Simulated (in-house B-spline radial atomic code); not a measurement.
Whole-atom quantities along the 17-electron series, configuration [Ne] 3s2 3p5. Breit and QED terms are first order and not part of the total energy; the density at the nucleus is averaged over the nuclear charge. Computed with a B-spline radial code for spherical atoms: Dirac-Hartree-Fock, average of the configuration, finite nuclei.

For ions that NIST doesn't list, the configuration is carried over from the isoelectronic series.

| ion | Z | E/Z² (Eh) | Σ<r²> (bohr²) | n(0)/Z³ (bohr⁻³) | Lamb diamagnetic shielding (ppm) | repulsion over attraction | Breit energy (eV) | vacuum polarisation (eV) | Dirac less non-relativistic energy (Eh) |
| --- | --- | --- | --- | --- | --- | --- | --- | --- | --- |
| Th73+ | 90 | -2.462 | 0.19641 | 6.2884 | 9219.19 | 0.033899 | 763.39 | -190.78 | -2035.28 |
| Pa74+ | 91 | ? | ? | ? | ? | ? | ? | ? | ? |
| U75+ | 92 | -2.4811 | 0.18542 | 6.8829 | 9563.91 | 0.032968 | 823.79 | -216.19 | -2256.36 |
| Np76+ | 93 | -2.4909 | 0.1802 | 7.3145 | 9742.99 | 0.032509 | 855.51 | -230.45 | -2375.19 |
| Pu77+ | 94 | -2.5008 | 0.17518 | 7.574 | 9924.12 | 0.032063 | 888.08 | -245.05 | -2498.07 |
| Am78+ | 95 | -2.5109 | 0.17032 | 7.959 | 10110.5 | 0.031619 | 921.75 | -260.93 | -2627.23 |
| Cm79+ | 96 | -2.5213 | 0.16562 | 8.458 | 10302.3 | 0.031179 | 956.56 | -278.17 | -2762.85 |
| Bk80+ | 97 | -2.5318 | 0.16107 | 8.9105 | 10498 | 0.030746 | 992.42 | -296.29 | -2904.05 |
| Cf81+ | 98 | -2.5426 | 0.15668 | 9.3637 | 10698.3 | 0.03032 | 1029.4 | -315.53 | -3051.38 |
| Es82+ | 99 | -2.5535 | 0.15243 | 9.8691 | 10904 | 0.029898 | 1067.58 | -336.14 | -3205.51 |
| Fm83+ | 100 | -2.5646 | 0.14832 | 10.374 | 11114.7 | 0.029481 | 1106.96 | -358.02 | -3366.31 |
| Md84+ | 101 | -2.5761 | 0.14434 | 10.948 | 11331.5 | 0.029068 | 1147.64 | -381.53 | -3534.58 |
| No85+ | 102 | -2.5877 | 0.14048 | 11.56 | 11554.3 | 0.028659 | 1189.65 | -406.67 | -3710.43 |
| Lr86+ | 103 | -2.5996 | 0.13674 | 12.153 | 11782.8 | 0.028256 | 1232.98 | -433.27 | -3893.68 |
| Rf87+ | 104 | -2.6118 | 0.13311 | 12.848 | 12018.6 | 0.027855 | 1277.79 | -462 | -4085.67 |
| Db88+ | 105 | -2.6242 | 0.1296 | 13.592 | 12261.6 | 0.027458 | 1324.11 | -492.77 | -4286.33 |
| Sg89+ | 106 | -2.637 | 0.12618 | 14.39 | 12512.2 | 0.027064 | 1371.98 | -525.73 | -4496.06 |
| Bh90+ | 107 | -2.6501 | 0.12287 | 15.244 | 12770.7 | 0.026673 | 1421.48 | -561.07 | -4715.3 |
| Hs91+ | 108 | -2.6635 | 0.11966 | 16.191 | 13038.1 | 0.026284 | 1472.72 | -599.13 | -4944.76 |
| Mt92+ | 109 | -2.6772 | 0.11654 | 17.063 | 13312.3 | 0.025902 | 1525.57 | -639.17 | -5183.38 |
| Ds93+ | 110 | -2.6913 | 0.11351 | 18.043 | 13596.5 | 0.025522 | 1580.32 | -682.38 | -5433.24 |
| Rg94+ | 111 | -2.7058 | 0.11057 | 19.183 | 13892 | 0.025141 | 1637.13 | -729.32 | -5695.36 |
| Cn95+ | 112 | ? | ? | ? | ? | ? | ? | ? | ? |
| Fl97+ | 114 | -2.7516 | 0.10221 | 22.968 | 14842.7 | 0.024017 | 1820.05 | -891.35 | -6554.92 |
| Mc98+ | 115 | ? | ? | ? | ? | ? | ? | ? | ? |
| Lv99+ | 116 | -2.7845 | 0.097016 | 26.048 | 15540.1 | 0.023275 | 1953.78 | -1021.51 | -7197.21 |
| Ts100+ | 117 | -2.8017 | 0.09452 | 27.784 | 15910.6 | 0.022907 | 2024.59 | -1094.43 | -7541.37 |
| Og101+ | 118 | -2.8194 | 0.092091 | 29.658 | 16296.6 | 0.022539 | 2098.21 | -1173.16 | -7901.9 |

Problem. Fill in the row of Pa74+.

Solution. E/Z² (Eh): -2.4715; Σ<r²> (bohr²): 0.19081; n(0)/Z³ (bohr⁻³): 6.6544; Lamb diamagnetic shielding (ppm): 9390.47; repulsion over attraction: 0.033427; Breit energy (eV): 793.18; vacuum polarisation (eV): -203.3; Dirac less non-relativistic energy (Eh): -2143.85.

Problem. Fill in the row of Cn95+.

Solution. E/Z² (Eh): -2.7206; Σ<r²> (bohr²): 0.1077; n(0)/Z³ (bohr⁻³): 20.349; Lamb diamagnetic shielding (ppm): 14197.3; repulsion over attraction: 0.024764; Breit energy (eV): 1695.91; vacuum polarisation (eV): -779.41; Dirac less non-relativistic energy (Eh): -5968.99.

Problem. Fill in the row of Mc98+.

Solution. E/Z² (Eh): -2.7678; Σ<r²> (bohr²): 0.099579; n(0)/Z³ (bohr⁻³): 24.489; Lamb diamagnetic shielding (ppm): 15185.2; repulsion over attraction: 0.023644; Breit energy (eV): 1885.71; vacuum polarisation (eV): -954.27; Dirac less non-relativistic energy (Eh): -6869.1.

Problem. With what power of Z does the column «vacuum polarisation (eV)» change over this range?

Solution. A fit of the logarithm of its size against log Z from Z = 90 to 118 has slope 6.68.

Timing: 56 timed runs behind this took 0.02 to 0.73 s of wall time each (median 0.21 s), on one thread (processor not recorded).
